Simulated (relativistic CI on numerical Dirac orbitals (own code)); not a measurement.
## Es XCV: sensitivity of the levels to the model

Base calculation: Dirac-Coulomb-Breit CI, orbitals from a KLI potential per configuration, a model potential for QED, unscaled Slater integrals.

Configuration list (outside the closed core 1s2): 2s²2p, 2s2p², 2p³, 2s²3s, 2s²3p, 2p²3s, 2s²3d, 2p²3p, 2p²3d, 2s2p3s, 2s2p3p, 2s2p3d, 2s²4s, 2s²4p, 2s²4d, 2s²4f. Levels of other configurations are missing.

Variants: (1) non-relativistic limit; (2) one mean potential for all configurations. Shifts of the energy above 2s²2p ²P°1/2, in eV, for the lowest level and the first level of each name with at least 55 % of one term (blank where a level changes its place among those of its configuration and J or its character, or is not in the variant):

```
        Level     Base      Δ(1)  Δ(2)
 2s²2p ²P°1/2      0.0       0.0   0.0
 2s²2p ²P°3/2   5905.3   -5905.3  +0.2
  2s2p² ⁴P3/2   6235.7   -6075.8  +0.5
  2s2p² ²D5/2   6277.6            +0.5
  2s2p² ²D3/2   6398.3   -6105.4  +0.5
  2s2p² ²P1/2   6400.3            +0.5
  2s2p² ⁴P5/2  12162.3            +0.5
  2s2p² ²S1/2  12331.1            +0.5
  2s2p² ²P3/2  12332.2  -11939.0  +0.5
   2p³ ⁴S°3/2  12698.0            +1.0
   2p³ ²D°5/2  12716.3  -12125.6  +1.0
   2p³ ²P°1/2  12810.8  -12145.8  +1.0
  2s²3s ²S1/2  21844.0   -4433.8  -1.4
 2s²3p ²P°1/2  21989.3   -4488.2  -1.0
2s2p3s ⁴P°1/2  22156.9   -4576.3  -1.7
2s2p3s ⁴P°3/2  22190.6   -4610.0  -1.6
2s2p3s ²P°1/2  22248.9   -4622.0  -1.6
 2s2p3p ⁴D1/2  22277.3            -1.4
 2s²3p ²P°3/2  23734.9   -6233.8  -0.9
  2s²3d ²D3/2  23810.7   -6219.6  -1.4
2s2p3d ⁴F°3/2  24108.7   -6373.6  -2.3
  2s²3d ²D5/2  24219.1   -6628.0  -1.3
```

At this charge energies of transitions that change n are usually good to better than 1 %, and those within a shell (Δn = 0) to a few per cent.

Ionisation energy from the two ground configurations alone: base 38094 eV. The NIST ASD value (theoretical) is 38100 eV.

LS names give the leading component of a level, which can be under half, so a name can repeat, a term be missing and a line seem to break the LS rules.

Time and hardware: 3 timed runs behind this needed 0.24 to 0.7 s of wall time each, on one thread (processor not recorded).
